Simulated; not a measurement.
I XXXII, 22 electrons, occupied as [Ar] 3d4.

All-electron calculation, Dirac Kohn-Sham, PBE, spin-unpolarised, spherical densities, finite nucleus; open shells fill j = l - 1/2 first; Fermi nuclear charge, rms radius 4.75 fm. Program: a radial shooting solver on a logarithmic mesh with Libxc functionals.

Energy parts (hartree):
total: -6467.41783
kinetic: 6892.72600
electron-nucleus: -14511.46419
Hartree: 1284.21066
exchange-correlation: -132.89030

Orbitals (lengths in bohr, moments of r in powers of bohr):
orbital  occ.  eigenvalue (hartree)      <r>  small-component weight
1s1/2       2             -1263.799  0.02722                3.81e-02
2s1/2       2             -238.5617   0.1161                8.24e-03
2p1/2       2             -227.3969  0.09786                8.24e-03
2p3/2       4             -216.3051   0.1034                7.84e-03
3s1/2       2             -82.48216   0.2953                2.79e-03
3p1/2       2             -78.11987   0.2829                2.73e-03
3p3/2       4             -75.67305   0.2923                2.63e-03
3d3/2       4             -68.61449   0.2578                2.51e-03
3d5/2       0             -68.06145   0.2607                2.48e-03

The highest occupied level is 3d3/2 at -1867.1 eV. Summed over all electrons, <r^2> = 1.197 bohr^2, which gives a Langevin (diamagnetic) susceptibility term of -0.948 x 10^-6 cm^3/mol. The electron density at the nucleus is 2.489e+05 e/bohr^3. The density falls to 0.001 e/bohr^3 at r = 0.88 bohr. For comparison, the ionisation energy in NIST's Atomic Spectra Database is 1911 eV (theoretical). In exact Kohn-Sham theory the highest level is minus the ionisation energy, but local and semilocal functionals leave it too shallow, through self-interaction and a potential that decays too fast; potentials with the right tail come closer.

Beside tabulated values, note that spin-unpolarised runs miss the spin-polarisation part of the exchange energy of open shells.

The calculation behind this took 0.06 s of wall time on one thread (processor not recorded).
